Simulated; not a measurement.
Reactions of FGeH5Si (`F[SiH2][GeH3]`).

Isolated molecules relaxed with PBE0-D4/def2-TZVP; ΔE leaves out vibrations. CCSD(T)/CBS is the MP2 limit (def2-TZVPP, def2-QZVPP) plus CCSD(T) − MP2 in def2-TZVPP, frozen cores. This one scheme is used for every species. DFT in def2-TZVPP. For Ga, Ge outer-core shells are correlated without core-valence functions, which leaves a few kJ/mol of doubt a bond. Scalar relativity is left out up to krypton. One conformer a species, not always the lowest. Close contacts that the SMILES don't draw, and that count in the energies: Ga···O 2.32 Å in `C[CH](O)[GaH2]`; O···Ga 2.40 Å in `C[CH]([GaH2])O[SiH2][GeH3]`.

```tsv
reaction	PBE-D4 (kJ/mol)
`F[SiH2][GeH3]` + `C[CH](O)[GaH2]` → `C[CH]([GaH2])O[SiH2][GeH3]` + H–F	39
`F[SiH2][GeH3]` + `CN([SiH2]Cl)[SiH](O)F` → `C[N]([GeH3])[SiH](O)F` + `F[SiH2][SiH2]Cl`	74
`F[SiH2][GeH3]` + CH₃SH → `CS[SiH2][GeH3]` + H–F	50
`F[SiH2][GeH3]` + `FC[SiH3]` → `F[SiH2]C(F)[SiH3]` + GeH₄	23
`F[SiH2][GeH3]` + CH₄ → `C[SiH2][GeH3]` + H–F	118
```

(1) Give the CCSD(T)/CBS values in the same order. (An estimate is asked.)

Largest T1 diagnostic: 0.013, for `C[CH](O)[GaH2]`.

Answers

(1) The program gave: 32, 76, 59, 17, 125 kJ/mol.

Wall-clock times of runs on species here: PBE0-D4/def2-TZVP vibrational analysis (9 runs), 1.2 s to 1.7 min each. They ran on 2 to 4 threads of various AMD EPYC, Arm Neoverse and Intel Xeon processors (where recorded), plus one NVIDIA H100 GPU for one of the runs. Some shared hosts and GPUs; development build.
